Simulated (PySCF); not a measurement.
## Computed vibrations of Nd(NC)3

Nd(NC)3 (singlet in the valence; each metal's 4f electrons, 3 of them, lie in its core potential, out of spins and levels). PySCF 2.14.0, RKS B3LYP, Nd lcecp-1-SVP with ECP49, N def2-SVP, C def2-SVP; non-relativistic Hamiltonian with scalar-relativistic core potentials where named; density fitting; no spin-orbit coupling. Central differences of gradients.

```xyz
7

Nd    0.0000    0.0000    0.0000
N     2.2760    0.0000    0.0000
C     3.4647    0.0000    0.0000
N    -1.1380    1.9711    0.0000
C    -1.7323    3.0005    0.0000
N    -1.1380   -1.9711    0.0000
C    -1.7324   -3.0005    0.0000
```

Run from Python with OMP_NUM_THREADS=2. Where DIIS fails, smearing, a level shift and second-order steps follow.
It took 42 s on 2 threads of Intel(R) Xeon(R) 6975P-C (Granite Rapids), on a shared host.

**Question.** What are the harmonic wavenumbers and infrared intensities?

**Answer.** Modes are labelled in D3h; negative numbers are unstable modes, those under 60 cm⁻¹ near the noise; a finer grid moves soft modes by up to 10 cm⁻¹.
```tsv
cm⁻¹	km/mol	symmetry
-28	–	a2''
53	9.7	e'
53	9.7	e'
107	3.1	a2''
113	0.0	e''
113	0.0	e''
121	0.0	a2'
175	0.7	e'
175	0.7	e'
388	0.0	a1'
405	213.5	e'
405	213.5	e'
2104	774.0	e'
2104	774.0	e'
2126	0.0	a1'
```

**Question.** Is this a minimum?

**Answer.** Probably not: 1 unstable, though so soft as to be near the noise; the lowest moves the atoms so:
```
Nd   0.00  0.00  0.21
N    0.00  0.00 -0.32
C    0.00  0.00 -0.47
N    0.00  0.00 -0.32
C    0.00  0.00 -0.47
N    0.00  0.00 -0.32
C    0.00  0.00 -0.47
```

An lcecp potential fixes the number of 4f electrons, so in runs with it no electron can move into or out of that shell.
